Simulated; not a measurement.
Relaxation of LaO(OH) (start shape: linear). Method: PBE/def2-TZVP with def2 ECPs, restricted.

Input:
```yaml
crystal:
  periodic: [false, false, false]
  atoms:
    - { symbol: La, position_ang: [-0.2198, 0.0, 0.8876] }
    - { symbol: O, position_ang: [-0.2198, 0.0, 3.4572] }
    - { symbol: O, position_ang: [-0.2198, 0.0, -1.9675] }
    - { symbol: H, position_ang: [0.6593, 0.0, -2.3774] }
basis:
  gaussian: { orbitals: def2-TZVP }
hamiltonian:
  xc: pbe
magnetization:
  spin_polarized: false
relax:
  f_tol: 0.004
  max_steps: 150
  escape_saddle: false
```

Output:

```
[...]
integrals: 0.03 GiB planned
664 factors; their error is unknown
mean field: 0.24 GiB planned
mean field -4970.00735914 eV, -182.6444016564 hartree, gradient 1.8e-5 eV, S^2 0.000000; 0 other end points of the search recorded, 0 dependent functions left out
the calculation of the forces begins
reference -4970.00741054 eV, -182.6444035454 hartree; 14, 14 occupied and 94, 94 virtual orbitals, 664 factors
relax step  10: F+E_penalty+E_count = -4970.00735914 eV  Δ(F+E_penalty+E_count) = +4.004e-4 eV  max|allowed force component| = 1.625e0 eV/Å  Δτ_max = 0.1952 Å  (35 SCF iters, rejected (line search))
these checks for a lower state are left out or cut short: starts, cluster_reference, orbital_swaps, neighbouring_geometries, increment
integrals: 0.03 GiB planned
664 factors; their error is unknown
mean field: 0.24 GiB planned
mean field -4970.04773190 eV, -182.6458853280 hartree, gradient 1.4e-5 eV, S^2 0.000000; 0 other end points of the search recorded, 0 dependent functions left out
the calculation of the forces begins
reference -4970.04778339 eV, -182.6458872203 hartree; 14, 14 occupied and 94, 94 virtual orbitals, 664 factors
relax step  11: F+E_penalty+E_count = -4970.04773190 eV  Δ(F+E_penalty+E_count) = -3.997e-2 eV  max|allowed force component| = 3.628e-1 eV/Å  Δτ_max = 0.0960 Å  (35 SCF iters, accepted)
these checks for a lower state are left out or cut short: starts, cluster_reference, orbital_swaps, neighbouring_geometries, increment
integrals: 0.03 GiB planned
664 factors; their error is unknown
mean field: 0.24 GiB planned
mean field -4970.07588851 eV, -182.6469200644 hartree, gradient 1.5e-5 eV, S^2 0.000000; 0 other end points of the search recorded, 0 dependent functions left out
the calculation of the forces begins
reference -4970.07594059 eV, -182.6469219780 hartree; 14, 14 occupied and 94, 94 virtual orbitals, 664 factors
relax step  12: F+E_penalty+E_count = -4970.07588851 eV  Δ(F+E_penalty+E_count) = -2.816e-2 eV  max|allowed force component| = 3.065e-1 eV/Å  Δτ_max = 0.0990 Å  (30 SCF iters, accepted)
these checks for a lower state are left out or cut short: starts, cluster_reference, orbital_swaps, neighbouring_geometries, increment
integrals: 0.03 GiB planned
664 factors; their error is unknown
mean field: 0.24 GiB planned
mean field evaluation 256: about -4970.0871 eV, gradient 1.8e-1 eV
mean field -4970.08717317 eV, -182.6473347680 hartree, gradient 1.9e-5 eV, S^2 0.000000; 0 other end points of the search recorded, 0 dependent functions left out
the calculation of the forces begins
reference -4970.08722519 eV, -182.6473366798 hartree; 14, 14 occupied and 94, 94 virtual orbitals, 664 factors
relax step  13: F+E_penalty+E_count = -4970.08717317 eV  Δ(F+E_penalty+E_count) = -1.128e-2 eV  max|allowed force component| = 1.835e-1 eV/Å  Δτ_max = 0.0573 Å  (30 SCF iters, accepted)
these checks for a lower state are left out or cut short: starts, cluster_reference, orbital_swaps, neighbouring_geometries, increment
integrals: 0.03 GiB planned
664 factors; their error is unknown
mean field: 0.24 GiB planned
mean field -4970.09213086 eV, -182.6475169596 hartree, gradient 2.0e-5 eV, S^2 0.000000; 0 other end points of the search recorded, 0 dependent functions left out
the calculation of the forces begins
reference -4970.09218299 eV, -182.6475188755 hartree; 14, 14 occupied and 94, 94 virtual orbitals, 664 factors
relax step  14: F+E_penalty+E_count = -4970.09213086 eV  Δ(F+E_penalty+E_count) = -4.958e-3 eV  max|allowed force component| = 1.471e-1 eV/Å  Δτ_max = 0.0270 Å  (29 SCF iters, accepted)
these checks for a lower state are left out or cut short: starts, cluster_reference, orbital_swaps, neighbouring_geometries, increment
integrals: 0.03 GiB planned
664 factors; their error is unknown
mean field: 0.24 GiB planned
mean field -4970.09861641 eV, -182.6477552991 hartree, gradient 1.0e-5 eV, S^2 0.000000; 0 other end points of the search recorded, 0 dependent functions left out
the calculation of the forces begins
reference -4970.09866877 eV, -182.6477572235 hartree; 14, 14 occupied and 94, 94 virtual orbitals, 664 factors
relax step  15: F+E_penalty+E_count = -4970.09861641 eV  Δ(F+E_penalty+E_count) = -6.486e-3 eV  max|allowed force component| = 4.583e-1 eV/Å  Δτ_max = 0.0744 Å  (31 SCF iters, accepted)
these checks for a lower state are left out or cut short: starts, cluster_reference, orbital_swaps, neighbouring_geometries, increment
integrals: 0.03 GiB planned
664 factors; their error is unknown
mean field: 0.24 GiB planned
mean field -4970.10045216 eV, -182.6478227619 hartree, gradient 1.7e-5 eV, S^2 0.000000; 0 other end points of the search recorded, 0 dependent functions left out
the calculation of the forces begins
reference -4970.10050498 eV, -182.6478247028 hartree; 14, 14 occupied and 94, 94 virtual orbitals, 664 factors
relax step  16: F+E_penalty+E_count = -4970.10045216 eV  Δ(F+E_penalty+E_count) = -1.836e-3 eV  max|allowed force component| = 6.084e-1 eV/Å  Δτ_max = 0.1258 Å  (35 SCF iters, accepted)
these checks for a lower state are left out or cut short: starts, cluster_reference, orbital_swaps, neighbouring_geometries, increment
integrals: 0.03 GiB planned
664 factors; their error is unknown
mean field: 0.24 GiB planned
mean field evaluation 288: about -4970.1104 eV, gradient 5.0e-2 eV
mean field -4970.10607698 eV, -182.6480294700 hartree, gradient 8.3e-6 eV, S^2 0.000000; 0 other end points of the search recorded, 0 dependent functions left out
the calculation of the forces begins
reference -4970.10612953 eV, -182.6480314013 hartree; 14, 14 occupied and 94, 94 virtual orbitals, 664 factors
relax step  17: F+E_penalty+E_count = -4970.10607698 eV  Δ(F+E_penalty+E_count) = -5.625e-3 eV  max|allowed force component| = 1.842e-1 eV/Å  Δτ_max = 0.0550 Å  (31 SCF iters, accepted)
these checks for a lower state are left out or cut short: starts, cluster_reference, orbital_swaps, neighbouring_geometries, increment
integrals: 0.03 GiB planned
664 factors; their error is unknown
mean field: 0.24 GiB planned
mean field -4970.10677490 eV, -182.6480551182 hartree, gradient 1.4e-5 eV, S^2 0.000000; 0 other end points of the search recorded, 0 dependent functions left out
the calculation of the forces begins
reference -4970.10682759 eV, -182.6480570545 hartree; 14, 14 occupied and 94, 94 virtual orbitals, 664 factors
relax step  18: F+E_penalty+E_count = -4970.10677490 eV  Δ(F+E_penalty+E_count) = -6.979e-4 eV  max|allowed force component| = 3.919e-2 eV/Å  Δτ_max = 0.0256 Å  (29 SCF iters, accepted)
these checks for a lower state are left out or cut short: starts, cluster_reference, orbital_swaps, neighbouring_geometries, increment
integrals: 0.03 GiB planned
664 factors; their error is unknown
mean field: 0.25 GiB planned
mean field -4970.10679458 eV, -182.6480558414 hartree, gradient 1.7e-5 eV, S^2 0.000000; 0 other end points of the search recorded, 0 dependent functions left out
the calculation of the forces begins
reference -4970.10684726 eV, -182.6480577774 hartree; 14, 14 occupied and 94, 94 virtual orbitals, 664 factors
relax step  19: F+E_penalty+E_count = -4970.10679458 eV  Δ(F+E_penalty+E_count) = -1.968e-5 eV  max|allowed force component| = 1.160e-2 eV/Å  Δτ_max = 0.0029 Å  (31 SCF iters, accepted)
these checks for a lower state are left out or cut short: starts, cluster_reference, orbital_swaps, neighbouring_geometries, increment
integrals: 0.03 GiB planned
664 factors; their error is unknown
mean field: 0.25 GiB planned
mean field -4970.10679757 eV, -182.6480559512 hartree, gradient 6.2e-6 eV, S^2 0.000000; 0 other end points of the search recorded, 0 dependent functions left out
the calculation of the forces begins
reference -4970.10685024 eV, -182.6480578870 hartree; 14, 14 occupied and 94, 94 virtual orbitals, 664 factors
relax step  20: F+E_penalty+E_count = -4970.10679757 eV  Δ(F+E_penalty+E_count) = -2.985e-6 eV  max|allowed force component| = 2.579e-4 eV/Å  Δτ_max = 0.0004 Å  (22 SCF iters, accepted)
integrals: 0.03 GiB planned
664 factors; their error is unknown
mean field: 0.25 GiB planned
mean field evaluation 320: about -4945.9268 eV, gradient 1.1e2 eV
mean field -4970.10679757 eV, -182.6480559512 hartree, gradient 5.7e-6 eV, S^2 0.000000; 1 other end points of the search recorded, 0 dependent functions left out
the calculation of the forces begins
reference -4970.10685024 eV, -182.6480578870 hartree; 14, 14 occupied and 94, 94 virtual orbitals, 664 factors
Total energy: -4970.10685024 eV, -182.6480578870 hartree
Atom 0 at    -1.038082    -0.000000     0.770657 Å, force    -0.000108     0.000000    -0.000258 eV/Å
Atom 1 at     0.434557     0.000000     2.062049 Å, force     0.000170    -0.000000     0.000199 eV/Å
Atom 2 at    -0.157816     0.000000    -1.262715 Å, force    -0.000134    -0.000000     0.000081 eV/Å
Atom 3 at     0.761240    -0.000000    -1.570091 Å, force     0.000072     0.000000    -0.000021 eV/Å
Dipole moment:    -1.237616    -0.000000    -0.097754 e Å
```

Vibrations at the relaxed geometry, end of the output:

```
these checks for a lower state are left out or cut short: stability, starts, cluster_reference, orbital_swaps, neighbouring_geometries, increment
integrals: 0.03 GiB planned
664 factors; their error is unknown
mean field: 0.24 GiB planned
mean field -4970.10678437 eV, -182.6480554662 hartree, gradient 2.5e-6 eV, S^2 0.000000; 0 other end points of the search recorded, 0 dependent functions left out
the calculation of the forces begins
reference -4970.10683702 eV, -182.6480574010 hartree; 14, 14 occupied and 94, 94 virtual orbitals, 664 factors
Total energy: -4970.10684734 eV, -182.6480577802 hartree
Atom 0 at    -1.038082     0.000000     0.770657 Å, force    -0.000163    -0.000000    -0.000279 eV/Å
Atom 1 at     0.434557     0.000000     2.062049 Å, force     0.000230     0.000000     0.000226 eV/Å
Atom 2 at    -0.157816     0.000000    -1.262715 Å, force    -0.000141    -0.000000     0.000018 eV/Å
Atom 3 at     0.761240     0.000000    -1.570091 Å, force     0.000074     0.000000     0.000035 eV/Å
Dipole moment:    -1.237616    -0.000000    -0.097755 e Å
Vibrations: 143.82 429.46 460.87 513.50 745.09 3760.95 cm⁻¹, zero-point energy 0.375280 eV
```

Outcome: the intended bonds are there, in a shape that is bent, 108°; minimum. Spin–orbit coupling is left out, which matters for heavy atoms. Bonds are judged by distance (1.2 times the sum of covalent radii, 1.32 for bridging hydrogen, 1.5 where pieces are held stiffly; atoms across a flat four-ring of two O, N, S or halogen bridges, and doubly bridged s-block atoms, are not joined).
